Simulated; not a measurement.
# One elementary step

Start structure (C3H7Si, doublet), relaxed at PBE0-D4/def2-TZVP:

```json
{"atom": "C1", "x (Å)": "0.4997", "y (Å)": "0.8615", "z (Å)": "-1.3527"}
{"atom": "C2", "x (Å)": "0.7048", "y (Å)": "1.1216", "z (Å)": "-0.0947"}
{"atom": "C3", "x (Å)": "0.8987", "y (Å)": "1.3633", "z (Å)": "1.1661"}
{"atom": "Si4", "x (Å)": "-1.1767", "y (Å)": "-1.8564", "z (Å)": "-0.1710"}
{"atom": "H5", "x (Å)": "1.2007", "y (Å)": "0.2611", "z (Å)": "-1.9231"}
{"atom": "H6", "x (Å)": "-0.3704", "y (Å)": "1.2499", "z (Å)": "-1.8715"}
{"atom": "H7", "x (Å)": "0.5052", "y (Å)": "0.6986", "z (Å)": "1.9287"}
{"atom": "H8", "x (Å)": "1.4575", "y (Å)": "2.2338", "z (Å)": "1.4932"}
{"atom": "H9", "x (Å)": "0.1611", "y (Å)": "-2.0613", "z (Å)": "0.4423"}
{"atom": "H10", "x (Å)": "-1.9696", "y (Å)": "-3.1169", "z (Å)": "-0.1218"}
{"atom": "H11", "x (Å)": "-1.9110", "y (Å)": "-0.7553", "z (Å)": "0.5045"}
```

The step: C₃H₄ (C=C=C) + SiH₃ → C₃H₇Si ([CH2][C][CH2][SiH3]); bonds formed: C1–Si4. Basis: def2-TZVPP and def2-QZVPP; cores frozen in the correlated methods; orbitals are unrestricted. Extrapolation: Hartree–Fock as exp(−7.88 √X), correlation as X^−2.97. Energies below are by CCSD(T) at an estimated basis limit (MP2 extrapolated from triple and quadruple zeta, plus CCSD(T) − MP2 in triple zeta).

Problem. What are the electronic barrier and the energy of the step, from the start structure to the end structure? (To be estimated.)

Solution. The calculation gives: Barrier 16.3 kJ/mol; step energy -94.9 kJ/mol (downhill); reverse barrier, their difference, 111.2 kJ/mol. Barrier and step energy count from the start structure, the reverse barrier from the end structure.

The saddle point: One imaginary mode of 196i cm⁻¹.
```csv
pair,start (Å),saddle (Å),end (Å)
C1–Si4,3.40,2.68,1.90
```

Zero-point energy (harmonic, PBE0-D4): ZPE is 203.9 kJ/mol at the start and 205.5 kJ/mol at the saddle, so the barrier goes from 16.3 to 17.9 kJ/mol.

No T1 diagnostic of these runs exceeds 0.034. ⟨S²⟩ of the unrestricted Hartree–Fock references: 0.77 to 0.98 (a pure state has 0.75). The unrestricted reference is spin-contaminated, which hurts MP2 most.

Radical steps of this kind take place in plasma deposition and etching.

Labels in which every atom is bracketed show which atoms are joined, not bond orders.

For scale, one of the runs: CCSD(T)/def2-TZVPP, 233 basis functions, launched by `dft run in.yaml --threads 8 --pin off --events-out ev --progress --plain --max-ram 19148MiB`. Time: 78 s of wall clock on 8 CPU threads of a Oxide Virtual Turin-like; the host was shared. Peak host memory: 11 GiB.
